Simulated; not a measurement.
Neutral francium, [Rn] 7s1. Method: non-relativistic Kohn-Sham, LDA (Slater exchange, Perdew-Wang correlation), spin-polarised, spherical densities, point nucleus; computed with a radial shooting solver on a logarithmic mesh with Libxc functionals. Every spin shell is full or empty, so the densities are truly spherical. Functionals are evaluated on that one density, not self-consistently. Rank these exchange functionals by their error against the exact value of the orbitals, and give that value: LDA, B88, PBE, revPBE, RPBE, SOGGA, revTPSS, SCAN, r2SCAN, TASK, MVS.

Answer. Exact: -394.238 hartree. From best to worst, with 100 (|E| - |E exact|)/|E exact| (equal figures are ties): SCAN +0.01, B88 +0.03, MVS +0.03, r2SCAN -0.23, RPBE -0.27, revPBE -0.30, PBE -0.37, revTPSS -0.93, SOGGA -1.78, TASK -1.79, LDA -3.70.

Run time: the calculation behind this needed 0.33 s on one thread (processor not recorded).
